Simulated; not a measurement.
Spin polarisation of the 5f11 shell in the einsteinium ion Es2+. Start: [Rn] 5f(up 5.5, down 5.5); electrons of 5f are moved from spin down to spin up, other shells keep equal spins. Calculated with a radial shooting solver on a logarithmic mesh with Libxc functionals: non-relativistic Kohn-Sham, SCAN, spin-polarised, spherical densities, point nucleus; meta-GGA in the generalised Kohn-Sham scheme.

| moment (Bohr magnetons) | E - E(0) (eV) | e(5f up) (eV) | e(5f down) (eV) | 6p down minus up (eV) | 6s down minus up (eV) | 5d down minus up (eV) |
|---|---|---|---|---|---|---|
| 0 | 0.000 | -26.013 | -26.013 | 0.000 | 0.000 | 0.000 |
| 0.75 | -0.102 | -26.278 | -25.734 | 0.068 | 0.036 | 0.590 |
| 1.5 | -0.409 | -26.531 | -25.441 | 0.141 | 0.078 | 1.181 |
| 2.25 | -0.947 | -26.771 | -25.133 | 0.222 | 0.132 | 1.776 |
| 3 | -1.662 | -27.000 | -24.810 | 0.314 | 0.202 | 2.375 |

At moment 3 the spin-polarisation energy is -1.662 eV and the 5f exchange splitting 2.191 eV, that is 0.730 eV per Bohr magneton; E = -I m^2/4 would give I = 0.739 eV.

Run times: 5 timed runs behind this needed 0.23 to 0.24 s of wall time each (median 0.23 s), on one thread (processor not recorded).
